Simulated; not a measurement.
Reaction (ligand exchange at a B–C bond): `CBCCF` + `C[SiH2]N` → `CBN[SiH2]C` + `CCF`

Computed with an electronic-structure code on PBE0-D4/def2-TZVP structures; ΔE is electronic, products minus reactants. CCSD(T)/CBS is the MP2 limit (def2-TZVPP, def2-QZVPP) plus CCSD(T) − MP2 in def2-TZVPP, frozen cores. DFT in def2-TZVPP. One conformer a species, not always the lowest.

```
         level  ΔE (kJ/mol)
        r2SCAN       -134.0
MP2/def2-TZVPP       -139.0
```

Problem. What does CCSD(T)/CBS give? (Estimate.)

Solution. Computed: -135.7 kJ/mol. The listed levels differ from it by 1.7, -3.3 kJ/mol.

Largest T1 diagnostic among the species: 0.011.

In def2-TZVPP, CCSD(T) changes the Hartree–Fock value by −4.1 kJ/mol (the triples alone add −1.6 kJ/mol) and MP2 changes it by −4.9 kJ/mol. The D4 term adds −4.4 kJ/mol with B3LYP and −2.6 kJ/mol with PBE0; it sums over pairs of atoms, weighted by their polarisabilities, and B3LYP, whose exchange is more repulsive, gets the larger term.

B3LYP here is the variant with VWN-RPA as its local correlation; programs differ in this.

CCSD(T)/CBS has its own doubt, a few kJ/mol and more with outer-core shells, so smaller differences from it don't rank the levels.

Wall-clock times of runs on species here (8 to 15 atoms): PBE0-D4/def2-TZVPP single point (4 runs), 1.6 to 3.1 s each; PBE0-D4/def2-TZVP vibrational analysis (3 runs), 30 s to 3.6 min each. They ran on 2 to 4 threads of Arm Neoverse V2 or Intel Xeon at 2.8 GHz (where recorded). Some hosts were shared with other jobs. The program was a development build.
